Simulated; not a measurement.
Consider the ligand exchange at the Si–O bond: `CCO[SiH2]Cl` + `CO[SiH2]N` → `CO[SiH2]N[SiH2]Cl` + `CCO`.

Gas-phase electronic energies from the program, PBE0-D4/def2-TZVP geometries. CCSD(T)/CBS adds triple-zeta CCSD(T) − MP2 to the extrapolated MP2 energy (def2 sets, frozen cores). This one scheme is used for every species. Functionals use def2-TZVPP. One conformer a species, not always the lowest.

**Question.** Is it downhill or uphill in electronic energy at CCSD(T)/CBS, and by how much? (Estimate.)

**Answer.** The calculation gave: Uphill: ΔE = +34.2 kJ/mol.

**Question.** What do these levels give: PBE-D4, ωB97X-V, B2PLYP, PBE0, SCS-MP2/def2-TZVPP, MP2/CBS(def2)? (An estimate is asked.)

**Answer.** The program gave: PBE-D4 30.1, ωB97X-V 35.3, B2PLYP 39.5, PBE0 34.1, SCS-MP2/def2-TZVPP 36.5, MP2/CBS(def2) 35.2 kJ/mol.

Largest T1 diagnostic among the species: 0.011.

In def2-TZVPP, CCSD(T) changes the Hartree–Fock value by −10.4 kJ/mol (the triples alone add −1.4 kJ/mol) and MP2 changes it by −9.4 kJ/mol. The D4 term adds −6.4 kJ/mol with B3LYP and −3.8 kJ/mol with PBE0; it sums over pairs of atoms, weighted by their polarisabilities, and B3LYP, whose exchange is more repulsive, gets the larger term.

B3LYP here is the variant with VWN-RPA as its local correlation; programs differ in this.

Wall times of runs on species here (9 to 14 atoms): PBE-D4/def2-TZVPP single point (4 runs), 2.1 to 4.7 s each on 2 to 4 threads, plus one NVIDIA H100 GPU for one of the runs; PBE0-D4/def2-TZVP vibrational analysis (2 runs), 63 s to 5.1 min each on 2 to 4 threads. They ran on AMD EPYC 7R13 or Arm Neoverse N1 (where recorded). Some hosts and some GPUs were shared with other jobs. The program was a development build.
